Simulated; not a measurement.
Values are calculated unless marked as measured or tabulated.
Ionisation ladder of protactinium, from Pa LXVII to Pa LXXXVIII. Each ion is in the ground configuration listed by NIST, and IE = E(next ion) - E(this ion). Level of theory: Dirac Kohn-Sham, BLYP, spin-unpolarised, spherical densities, finite nucleus; open shells fill j = l - 1/2 first; Fermi nuclear charge, rms radius 5.6995 fm (a radial shooting solver on a logarithmic mesh with Libxc functionals).

species,configuration,E (hartree),"IE, Delta-SCF (eV)",-e(HOMO) (eV),HOMO,<r> HOMO (bohr),"IE, NIST (eV)",kind,error (eV)
Pa LXVII,[Ar] 3d7,-22981.0862,7694.4,7608.4,3d5/2,0.135,7690,theory,+4.4
Pa LXVIII,[Ar] 3d6,-22698.3240,7867.3,7780.6,3d5/2,0.134,7870,theory,-2.7
Pa LXIX,[Ar] 3d5,-22409.2073,8041.5,7954.2,3d5/2,0.133,8040,theory,+1.5
Pa LXX,[Ar] 3d4,-22113.6861,8420.7,8329.6,3d3/2,0.128,8410,theory,+10.7
Pa LXXI,[Ar] 3d3,-21804.2320,8603.7,8512.0,3d3/2,0.127,8590,theory,+13.7
Pa LXXII,[Ar] 3d2,-21488.0514,8788.1,8695.7,3d3/2,0.126,8780,theory,+8.1
Pa LXXIII,[Ar] 3d1,-21165.0945,8973.8,8880.7,3d3/2,0.126,8960,theory,+13.8
Pa LXXIV,[Ar],-20835.3133,9482.6,9403.2,3p3/2,0.147,9460,theory,+22.6
Pa LXXV,[Ne] 3s2 3p5,-20486.8358,9641.6,9562.0,3p3/2,0.146,9620,theory,+21.6
Pa LXXVI,[Ne] 3s2 3p4,-20132.5149,9800.9,9721.2,3p3/2,0.146,9790,theory,+10.9
Pa LXXVII,[Ne] 3s2 3p3,-19772.3382,9960.4,9880.7,3p3/2,0.145,9950,theory,+10.4
Pa LXXVIII,[Ne] 3s2 3p2,-19406.3000,11140.5,11051.2,3p1/2,0.130,11100,theory,+40.5
Pa LXXIX,[Ne] 3s2 3p1,-18996.8953,11318.7,11229.7,3p1/2,0.129,11290,theory,+28.7
Pa LXXX,[Ne] 3s2,-18580.9395,11707.6,11626.6,3s1/2,0.138,11660,theory,+47.6
Pa LXXXI,[Ne] 3s1,-18150.6942,11866.7,11788.0,3s1/2,0.138,11840,theory,+26.7
Pa LXXXII,[Ne],-17714.6015,24719,24507,2p3/2,0.0556,24660,theory,+58.6
Pa LXXXIII,[He] 2s2 2p5,-16806.2089,25143,24931,2p3/2,0.0553,25080,theory,+63.3
Pa LXXXIV,[He] 2s2 2p4,-15882.2107,25569,25356,2p3/2,0.0550,25540,theory,+29.3
Pa LXXXV,[He] 2s2 2p3,-14942.5560,25996,25783,2p3/2,0.0547,25970,theory,+26.2
Pa LXXXVI,[He] 2s2 2p2,-13987.2148,30374,30114,2p1/2,0.0450,30230,theory,+144.1
Pa LXXXVII,[He] 2s2 2p1,-12870.9864,30894,30634,2p1/2,0.0448,30800,theory,+94.1
Pa LXXXVIII,[He] 2s2,-11735.6499,31647,31444,2s1/2,0.0554,31520,theory,+126.8

Reference values: NIST Atomic Spectra Database (exp. = measured, semi-emp. = semi-empirical, theory = theoretical value adopted there). The ionisation energy per charge of the ion left behind rises most, in proportion, at Pa LXXXII ([Ne]), from 146.50 to 301.45 eV. Spin polarisation and multiplet splitting are left out, so open shells lie too high by an amount that depends on their filling.

Beside tabulated values, note that spin-unpolarised runs miss the spin-polarisation part of the exchange energy of open shells.

Run times: 23 timed runs behind this took 0.03 to 0.08 s of wall time each (median 0.05 s), on one thread (processor not recorded).
